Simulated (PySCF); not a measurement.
## `InChI=1S/C6H6BrP/c1-5-4-8-3-2-6(5)7/h2-4H,1H3`

Geometry:
| atom | x (Å) | y (Å) | z (Å) |
| --- | --- | --- | --- |
| C1 | -2.081 | 0.049 | -0.010 |
| C2 | -0.600 | -0.168 | 0.011 |
| C3 | -0.099 | -1.453 | 0.124 |
| P4 | 1.567 | -1.932 | 0.171 |
| C5 | 2.322 | -0.377 | 0.037 |
| C6 | 1.651 | 0.820 | -0.070 |
| C7 | 0.269 | 0.918 | -0.082 |
| Br8 | -0.464 | 2.680 | -0.239 |
| H9 | -2.381 | 0.695 | 0.816 |
| H10 | -2.615 | -0.894 | 0.074 |
| H11 | -2.379 | 0.540 | -0.936 |
| H12 | -0.820 | -2.258 | 0.192 |
| H13 | 3.404 | -0.355 | 0.039 |
| H14 | 2.226 | 1.734 | -0.149 |

Computed, not measured: GIAO KT3/pcSseg-1 magnetisability, rotational g tensor and spin-rotation constants, non-relativistic, gas phase (PySCF 2.14.0). Geometry: GFN2-xTB.

The calculation is non-relativistic, which matters for the atoms heavier than Zn.

Question: Give the nuclear spin-rotation constants along the inertial axes (H = +C I·J) beside the isotropic shieldings.

Answer: Rotational constants 2.6610, 0.7039, 0.5586 GHz. A star marks the isotopologue with that one atom substituted, in its own axes.
| atom | isotope | Caa (kHz) | Cbb (kHz) | Ccc (kHz) | mean (kHz) | σ (ppm) |
| --- | --- | --- | --- | --- | --- | --- |
| P4 | 31P | 6.241 | 1.836 | 0.607 | 2.895 | 147.1 |
| Br8 | 79Br | 1.901 | 1.748 | 1.315 | 1.655 | 1916.0 |
| H9 | 1H | -0.147 | -0.072 | -0.006 | -0.075 | 28.9 |
| H10 | 1H | -0.181 | 0.001 | -0.063 | -0.081 | 29.5 |
| H11 | 1H | -0.147 | -0.072 | -0.006 | -0.075 | 28.9 |
| H12 | 1H | -0.148 | 0.066 | -0.058 | -0.046 | 23.0 |
| H13 | 1H | -0.162 | 0.068 | -0.058 | -0.051 | 23.2 |
| H14 | 1H | -0.113 | 0.038 | -0.051 | -0.042 | 23.8 |
| C1 | 13C* | 0.412 | 0.103 | 0.107 | 0.207 | 154.0 |
| C2 | 13C* | 1.079 | 0.319 | 0.068 | 0.489 | 47.9 |
| C3 | 13C* | 1.098 | 0.347 | 0.078 | 0.507 | 33.5 |
| C5 | 13C* | 1.114 | 0.348 | 0.065 | 0.509 | 36.1 |
| C6 | 13C* | 0.979 | 0.306 | 0.085 | 0.456 | 53.5 |
| C7 | 13C* | 1.222 | 0.230 | 0.118 | 0.523 | 44.3 |

For the geometry as given, no vibrational averaging.

Question: How do the rotational constants and the g tensor change when H9, H10, H11, H12, H13, H14 are replaced by deuterium?

Answer: Constants 2.2061, 0.6897, 0.5289 GHz; g -0.0334, -0.0162, 0.0052, against -0.0403, -0.0165, 0.0055 before.

Run time: the PySCF run behind this (14 atoms in its input) took 50 s of wall time on one thread of Arm Neoverse V1, with a peak memory of 0.75 GiB. The host was shared with other jobs, which can slow a run.
